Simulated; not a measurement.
`C[CH](C)[Al]([F])[F]` + H₂ → `[F][AlH][F]` + `CCC` at 600 K and 1 bar (hydrogenolysis of the Al–C bond).

Gas-phase electronic energies from the program, PBE0-D4/def2-TZVP geometries. CBS: MP2 limit from def2 TZ/QZ plus the TZ coupled-cluster correction, frozen cores. This one scheme is used for every species. Each species was taken in one conformer, which may not be the lowest.

| species | CCSD(T)/CBS energy (Eh) | H − E (kJ/mol) | S (J/(mol·K)) |
| --- | --- | --- | --- |
| `C[CH](C)[Al]([F])[F]` | -560.14242 | 329.7 | 491.4 |
| H₂ | -1.17544 | 43.9 | 150.8 |
| `[F][AlH][F]` | -442.35155 | 62.2 | 308.1 |
| `CCC` | -118.98051 | 315.9 | 335.6 |

H − E and S are ideal-gas, rigid-rotor, harmonic terms from PBE0-D4/def2-TZVP, for one conformer and one mirror image of each species. For small species the MP2-based limit differs from directly extrapolated CCSD(T) by up to some mEh (0.8 for H₂); such offsets cancel only in part. 1 Eh = 2625.50 kJ/mol, R = 8.31446 J/(mol·K).

Task: By hand: ΔE, ΔH, ΔS and ΔG.

Result: ΔE = (-442.35155) + (-118.98051) − (-560.14242) − (-1.17544) = -0.01420 Eh = -37.3 kJ/mol. Δ(H − E) = 62.2 + 315.9 − 329.7 − 43.9 = 4.5, so ΔH = -32.8 kJ/mol. ΔS = 308.1 + 335.6 − 491.4 − 150.8 = 1.5 J/(mol·K). ΔG = -32.8 − 600 × (1.5)/1000 = -33.7 kJ/mol.

Task: By hand: the equilibrium constant, and the temperature at which ΔG would vanish if ΔH and ΔS stayed fixed.

Result: log₁₀ K = −ΔG/(RT ln 10) = 2.9. ΔH and −TΔS have one sign here, so there is no such temperature. One of them is within its doubt of zero, so this could turn.

The number of gas molecules stays the same, so ΔS is small and ΔH decides. A doubt of 5 kJ/mol in ΔE shifts log₁₀ K by 0.4 here. Other conformers and mirror images would add mixing entropy, several J/(mol·K) or more a flexible species. Modes under 60 cm⁻¹, often nearly free rotors, make the harmonic entropy too high. These are equilibria of isolated gas molecules and say nothing of rates. Largest T1 diagnostic: 0.013 (customary marks: 0.02 for closed shells, 0.045 for open ones).

Wall times of runs on species here (2 to 13 atoms): PBE0-D4/def2-TZVP relaxation (4 runs), 0.15 s to 1.8 min each; PBE0-D4/def2-TZVP vibrational analysis (4 runs), 0.15 s to 4.3 min each. They ran on 2 to 4 threads of Arm Neoverse V2 (where recorded). Some hosts were shared with other jobs. The program was a development build.
